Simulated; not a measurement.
V I, 23 electrons, occupied as [Ar] 3d2.5 4s2 5s0.5 (fractional occupations, a model configuration). Method: scalar-relativistic Kohn-Sham, LDA (Slater exchange, Perdew-Wang correlation), spin-polarised, spherical densities, finite nucleus; open shells are filled with parallel spins first; Fermi nuclear charge, rms radius 3.6002 fm; computed with a radial shooting solver on a logarithmic mesh with Libxc functionals.

Local quantities along the radius. ELF = 1/(1 + alpha^2) is the electron localisation function; alpha = (tau - tau_W)/tau_unif compares the Pauli kinetic energy density with that of the uniform gas (summed over spins). tau is taken from the large components.

```
   r/bohr * ELF (the largest magnitude, 1, reaches the edge; | marks zero)
  0.00344 |                                                      *
 0.004662 |                                                      *
 0.006319 |                                                      *
 0.008564 |                                                      *
  0.01151 |                                                      *
   0.0156 |                                                      *
  0.02115 |                                                      *
  0.02866 |                                                      *
  0.03884 |                                                     *
  0.05264 |                                                 *
  0.07135 |                                 *
  0.09669 |               *
    0.131 |                   *
   0.1776 |                                     *
   0.2407 |                                             *
   0.3236 |                                        *
   0.4386 |          *
   0.5944 |              *
   0.8056 |                                          *
    1.092 |                                          *
     1.48 |                       *
    2.005 |        *
    2.718 |                       *
    3.683 |                                        *
    4.992 |    *
    6.711 |   *
    9.096 |                                                    *
    12.33 |                                                      *
    16.71 |                                                      *
    22.64 |                                                      *
```

On this mesh the ELF has minima near r = 0.11, 0.51, 2.0, 5.8 bohr, which separate the shells, and maxima near 0.24 (0.84), 0.94 (0.82), 3.7 (0.75).

Run time: the run behind this took 0.18 s (wall time) on one thread (processor not recorded).
